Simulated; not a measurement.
`Cl[SiH2][ZnH]` + `[NH2][GeH2][Cl]` → `Cl[SiH2][NH][GeH2][Cl]` + `[ZnH2]`  (cleavage of the Si–Zn bond)

Program: an electronic-structure code. Geometries: PBE0-D4/def2-TZVP. ΔE: electronic, gas phase. CCSD(T)/CBS is the MP2 limit (def2-TZVPP, def2-QZVPP) plus CCSD(T) − MP2 in def2-TZVPP, frozen cores. DFT in def2-TZVPP. B3LYP here is the variant with VWN-RPA as its local correlation; programs differ in this. For Ge outer-core shells are correlated without core-valence functions, which leaves a few kJ/mol of doubt a bond. Scalar relativity is left out up to krypton. One conformer a species, not always the lowest.

`Cl[SiH2][ZnH]`:

Cartesian coordinates in Å:
```
Cl 0.386 -2.174 0.716
Si 0.235 -0.097 0.705
Zn -0.511 0.586 -1.455
H -0.689 0.260 1.816
H 1.578 0.420 1.086
H -1.000 1.005 -2.868
```

`[NH2][GeH2][Cl]`:

Z-matrix (Å, degrees):
```
Ge
Cl 1 2.176
N 1 1.818 2 112.8
H 1 1.530 2 105.8 3 -118.7
H 1 1.530 2 105.8 3 118.7
H 3 1.010 1 115.0 2 -64.0
H 3 1.010 1 115.0 2 64.0
```

`Cl[SiH2][NH][GeH2][Cl]`:

Cartesian coordinates in Å:
```
Cl 0.149 -2.993 0.655
Si 0.955 -1.246 -0.090
N -0.236 -0.141 -0.614
Ge -0.894 1.281 0.320
Cl 0.052 3.094 -0.373
H 1.824 -1.652 -1.216
H 1.702 -0.613 1.018
H -0.649 -0.285 -1.525
H -0.514 1.106 1.790
H -2.388 1.450 0.037
```

`[ZnH2]`:

```xyz
3

Zn    0.000    0.000    0.000
H    -0.793   -0.991    0.880
H     0.793    0.991   -0.880
```

CCSD(T)/CBS gives -11.9 kcal/mol.

Problem. Another level gave -14.2 kcal/mol. Which?
A. ωB97X-V/def2-TZVPP
B. SCS-MP2/def2-TZVPP
C. B3LYP/def2-TZVPP
D. PBE0/def2-TZVPP

Solution. B. SCS-MP2/def2-TZVPP -14.2, PBE0 -8.0, ωB97X-V -11.7, B3LYP -9.4 kcal/mol.

Largest T1 diagnostic among the species: 0.016.

From PBE to PBE0 (25 % exact exchange), in def2-TZVPP and without D4, ΔE moves by −1.5 kcal/mol. The D4 term adds −2.3 kcal/mol with B3LYP and −1.3 kcal/mol with PBE0; it sums over pairs of atoms, weighted by their polarisabilities, and B3LYP, whose exchange is more repulsive, gets the larger term.

Wall-clock times of runs on species here (3 to 10 atoms): PBE0-D4/def2-TZVPP single point (4 runs), 0.75 to 6.5 s each on 2 threads, plus one NVIDIA H100 GPU for one of the runs; MP2/def2-QZVPP single point (2 runs), 9.5 to 14 s each on 2 threads, plus one NVIDIA H100 GPU for one of the runs; PBE0-D4/def2-TZVP relaxation (4 runs), 3.4 to 66 s each on 2 threads, plus one NVIDIA H100 GPU for one of the runs; PBE0-D4/def2-TZVP vibrational analysis (3 runs), 9 to 70 s each on 2 threads. They ran on AMD EPYC 7B13 or AMD EPYC 7R13 (where recorded). Some hosts and some GPUs were shared, so the times are rough. The program was a development build.
